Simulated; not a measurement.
The iodine ion I+, 52 electrons, occupied as [Kr] 4d10 5s2 5p3 6s1 (not the ground configuration). All-electron calculation, Dirac Kohn-Sham, AM05, spin-unpolarised, spherical densities, point nucleus; open shells fill j = l - 1/2 first. Program: a radial shooting solver on a logarithmic mesh with Libxc functionals.

Normalised radial functions P(r) = r R(r) (large component), r in bohr:

```
   r/bohr * 4p3/2, o 4d5/2, + 6s1/2 (the largest magnitude, 1.16, reaches the edge; | marks zero, & curves that meet)
0.0009448                             &
 0.001503                             &
 0.002371                             &
  0.00377                             &+
 0.005997                             o&
 0.009461                             o&
  0.01505                             o+ *
  0.02393                             o+   *
  0.03776                             +o       *
  0.06005                            +|   o      *
  0.09551                           + |      *o
   0.1507                      *      |+            o
   0.2397            *                |  +        o
   0.3811                          o +*
   0.6014      o                  +   |                          *
   0.9564    o                        | +                     *
    1.521                  o          |     +*
      2.4                           & |*
    3.817                 +           &
     6.07                    +        &
    9.578                           + &
    15.23                             &
```

4p3/2: eigenvalue -137.79 eV, 2 radial nodes at r = 0.122, 0.378 bohr, <r> = 0.801 bohr, 90 % of the charge inside 1.17 bohr. 4d5/2: eigenvalue -63.385 eV, 1 radial node at r = 0.355 bohr, <r> = 0.924 bohr, 90 % of the charge inside 1.41 bohr. 6s1/2: eigenvalue -6.773 eV, 5 radial nodes at r = 0.0338, 0.134, 0.357, 0.860, 2.24 bohr, <r> = 4.83 bohr, 90 % of the charge inside 6.90 bohr.

The run behind this took 0.16 s on one thread (processor not recorded).
